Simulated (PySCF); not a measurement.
A parent and its derivatives

Method: TDDFT CAM-B3LYP/def2-SVPD, vertical, gas phase, core orbitals frozen in the response in PySCF. Geometries: GFN2-xTB; one conformer of each isolated species. Triplets are in the Tamm–Dancoff approximation. 'Strongest' means the level of largest summed f among the lowest 8 singlets; it needn't be the same kind of state in each.

Parent: `CCCC[SiH2]O`, with lowest singlet excitation energy 7.10 eV, oscillator strength of the strongest level 0.16, energy of the strongest computed level 8.79 eV, HOMO–LUMO gap 10.28 eV, lowest triplet energy 6.84 eV. Its spectrum: 175 nm (f 0.002); 159 nm (f 0.004); 157 nm (f 0.024); 146 nm (f 0.008); 144 nm (f 0.015).

Shifts from the parent:

```json
{"change": "C replaced by Si", "SMILES": "CC[SiH2]C[SiH2]O", "Δ S1 (eV)": "+0.10", "Δ f (strongest)": "-0.04", "Δ strongest (eV)": "-0.40", "Δ gap (eV)": "+0.05", "Δ T1 (eV)": "+0.08"}
{"change": "H on C replaced by F", "SMILES": "CCC[C@@H](F)[SiH2]O", "Δ S1 (eV)": "-0.22", "Δ f (strongest)": "-0.07", "Δ strongest (eV)": "-0.03", "Δ gap (eV)": "-0.09", "Δ T1 (eV)": "-0.32"}
{"change": "O replaced by S", "SMILES": "CCCC[SiH2]S", "Δ S1 (eV)": "-1.03", "Δ f (strongest)": "-0.06", "Δ strongest (eV)": "-1.00", "Δ gap (eV)": "-0.82", "Δ T1 (eV)": "-1.17"}
{"change": "CH2 replaced by C=O", "SMILES": "O=CCCC[SiH2]O", "Δ S1 (eV)": "-2.71", "Δ f (strongest)": "-0.11", "Δ strongest (eV)": "-0.80", "Δ gap (eV)": "-0.86", "Δ T1 (eV)": "-3.04"}
{"change": "C replaced by Si", "SMILES": "CCC[SiH2][SiH2]O", "Δ S1 (eV)": "-1.07", "Δ f (strongest)": "-0.07", "Δ strongest (eV)": "-0.87", "Δ gap (eV)": "-0.95", "Δ T1 (eV)": "-1.40"}
{"change": "H on C replaced by OH", "SMILES": "CC[C@@H](O)C[SiH2]O", "Δ S1 (eV)": "+0.11", "Δ f (strongest)": "-0.10", "Δ strongest (eV)": "-0.30", "Δ gap (eV)": "-0.06", "Δ T1 (eV)": "+0.10"}
```

**Question.** Predict the same shifts for this change: H on C replaced by SH (`CC[C@@H](S)C[SiH2]O`).

**Answer.** Δ lowest singlet excitation energy -1.41 eV, Δ oscillator strength of the strongest level -0.12, Δ energy of the strongest computed level -2.44 eV, Δ HOMO–LUMO gap -0.84 eV, Δ lowest triplet energy -1.59 eV. Spectrum: 218 nm (f 0.002); 195 nm (f 0.040); 172 nm (f 0.018); 166 nm (f 0.008); 164 nm (f 0.008). S1 falls most with CH2 replaced by C=O (-2.71 eV), and it rises most with C replaced by Si and H on C replaced by OH (+0.11 eV). S1 is simply the lowest singlet of each species and needn't be the same kind of state throughout. Over these 7 changes the shifts of S1 and of the HOMO–LUMO gap correlate with r = 0.82.

Without π bonds the low states are Rydberg-like; a valence basis with one diffuse set may place them up to an eV too high.

Time and hardware: 8 timed runs behind this (TDDFT CAM-B3LYP/def2-SVPD; inputs of 17 to 19 atoms) took 93 s to 2.2 min of wall time each (median 1.8 min), on one thread of Arm Neoverse N1. The hosts were shared, so the times are rough.
